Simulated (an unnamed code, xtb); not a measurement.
System: AlOBr (charge 0, singlet). SMILES: [O]=[Al][Br]

Atoms: Al1, O2, Br3. Bonds: Al1-O2, Al1-Br3.

Optimised bond lengths (Å) and angles (degrees) at several levels: GFN-FF with xtb; GFN1-xTB with xtb; HF/def2-TZVP with the unnamed code; SVWN5/def2-TZVP with the unnamed code; PBE/def2-TZVP with the unnamed code; PBE0/def2-TZVP with the unnamed code; wB97X-V/def2-TZVP with the unnamed code.

| coordinate | GFN-FF | GFN1-xTB | HF/def2-TZVP | SVWN5/def2-TZVP | PBE/def2-TZVP | PBE0/def2-TZVP | wB97X-V/def2-TZVP |
|---|---|---|---|---|---|---|---|
| Al1-O2 | 1.660 | 1.565 | 1.562 | 1.599 | 1.614 | 1.593 | 1.591 |
| Al1-Br3 | 2.363 | 2.268 | 2.206 | 2.206 | 2.234 | 2.213 | 2.207 |
| O2-Al1-Br3 | 180.0 | 180.0 | 180.0 | 180.0 | 180.0 | 180.0 | 180.0 |
